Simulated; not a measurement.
Reaction (hydrogenolysis of a Zn–N bond): `[NH2][Zn][CH2]C=O` + H₂ → `O=C[CH2][ZnH]` + NH₃

Program: an electronic-structure code. Geometries: PBE0-D4/def2-TZVP. ΔE: electronic, gas phase. CCSD(T)/CBS adds triple-zeta CCSD(T) − MP2 to the extrapolated MP2 energy (def2 sets, frozen cores). This one scheme is used for every species. Functionals use def2-TZVPP. B3LYP here is the variant with VWN-RPA as its local correlation; programs differ in this. Scalar relativity is left out up to krypton. One conformer a species, not always the lowest.

```csv
level,ΔE (kJ/mol)
ωB97M-V,-6.7
PBE,-5.4
PBE0,-10.5
B3LYP,-9.3
HF/def2-TZVPP,-25.4
MP2/def2-TZVPP,7.7
SCS-MP2/def2-TZVPP,2.0
HF/def2-QZVPP,-23.5
```

Q: What does CCSD(T)/CBS give? (Estimate.)

A: the program gave: +2.1 kJ/mol. The listed levels differ from it by -8.8, -7.5, -12.6, -11.4, -27.5, 5.6, -0.1, -25.6 kJ/mol.

Largest T1 diagnostic among the species: 0.016.

The D4 term adds +3.6 kJ/mol with B3LYP and +2.1 kJ/mol with PBE0; it sums over pairs of atoms, weighted by their polarisabilities, and B3LYP, whose exchange is more repulsive, gets the larger term. In def2-TZVPP, CCSD(T) changes the Hartree–Fock value by +23.1 kJ/mol (the triples alone add +4.4 kJ/mol) and MP2 changes it by +33.0 kJ/mol.

CCSD(T)/CBS has its own doubt, a few kJ/mol, so smaller differences from it don't rank the levels.

Wall-clock times of runs on species here (2 to 10 atoms): B97M-V/def2-TZVPP single point (2 runs), 0.15 to 1.2 s each on 2 threads; PBE0-D4/def2-TZVP relaxation (4 runs), 0.15 to 46 s each on 2 to 4 threads. They ran on various AMD EPYC processors (where recorded). Some hosts were shared, so the times are rough. The program was a development build.
